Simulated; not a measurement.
Here is a job for the program.
Input:
```yaml
crystal:
  periodic: [false, false, false]
  atoms:
    - {symbol: Cl, position_ang: [2.33479091, -1.71099388, -0.65737346]}
    - {symbol: Si, position_ang: [1.96416604, 0.09563765, 0.13919861]}
    - {symbol: Cl, position_ang: [2.26536782, 1.60419462, -1.15215974]}
    - {symbol: O, position_ang: [0.39041391, 0.13132362, 0.56182526]}
    - {symbol: Si, position_ang: [-1.21793879, 0.02038872, 0.40908795]}
    - {symbol: Cl, position_ang: [-1.96521701, 1.13640431, 1.88664262]}
    - {symbol: Cl, position_ang: [-1.69938760, -1.91143167, 0.60001890]}
    - {symbol: Cl, position_ang: [-1.73381843, 0.72447616, -1.39304682]}
basis:
  gaussian:
    orbitals: 6-31G
    fitting: {mean_field: cc-pVTZ-JKFIT, correlation: cc-pVTZ-RIFIT}
magnetization: {spin_polarized: true, initial_magnetization: 1}
correlation: {method: ccsd}
```

Question: What is the computed coupled-cluster correlation energy (without the perturbative part) (CCSD/6-31G)?

Answer: -0.4296 Eh

Question: Give the SCF-reference <S^2> at the level CCSD/6-31G.

Answer: 0.753

Question: Give the number of basis functions at the level CCSD/6-31G.

Answer: 100

Question: What is the computed total energy (CCSD/6-31G)?

Answer: -2950.5439 Eh

Question: Roughly what does it cost on one core?

Answer: roughly 15 core-seconds.
